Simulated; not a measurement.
The numbers below are computed, except where a source is named.
Exchange energies: the exact (Fock) value of the Kohn-Sham orbitals and density-functional approximations, as 100 (|E| - |E exact|)/|E exact|, negative where the magnitude is too small. Species: Rb [Kr] 5s1; Tc [Kr] 4d5 5s2; Ge4+ [Ar] 3d10; Ac2+ [Rn] 7s1; Kr26+ [Ne]. Code: a radial shooting solver on a logarithmic mesh with Libxc functionals. Model: non-relativistic Kohn-Sham, PBE, spin-polarised, spherical densities, point nucleus. Every spin shell is full or empty, so the densities are truly spherical. Functionals are evaluated on that one density, not self-consistently.

| functional | Rb | Tc | Ge4+ | Ac2+ | Kr26+ |
|---|---|---|---|---|---|
| exact (hartree) | -97.8067 | -124.292 | -76.3357 | -408.069 | -57.7147 |
| LDA | -5.47 | -5.15 | -5.80 | -3.67 | -8.20 |
| B88 | +0.06 | +0.06 | +0.14 | +0.02 | -0.35 |
| PBE | -0.41 | -0.40 | -0.36 | -0.38 | -1.01 |
| PBEsol | -2.50 | -2.37 | -2.58 | -1.77 | -3.80 |
| RPBE | -0.17 | -0.18 | -0.05 | -0.27 | -0.40 |
| PW91 | +0.02 | +0.03 | +0.07 | 0.00 | -0.59 |
| PW86 | +0.02 | -0.07 | +0.15 | -0.46 | -0.12 |
| AM05 | -5.04 | -4.77 | -5.25 | -3.50 | -7.08 |
| SOGGA | -2.52 | -2.38 | -2.60 | -1.77 | -3.86 |
| APBE | +0.42 | +0.38 | +0.51 | +0.19 | +0.06 |
| MS2 | -0.44 | -0.50 | -0.35 | -0.71 | -0.28 |
| TASK | -2.42 | -2.34 | -2.42 | -1.79 | -2.18 |

Timing: 5 timed runs behind this took 0.14 to 0.46 s of wall time each (median 0.3 s), on one thread (processor not recorded).
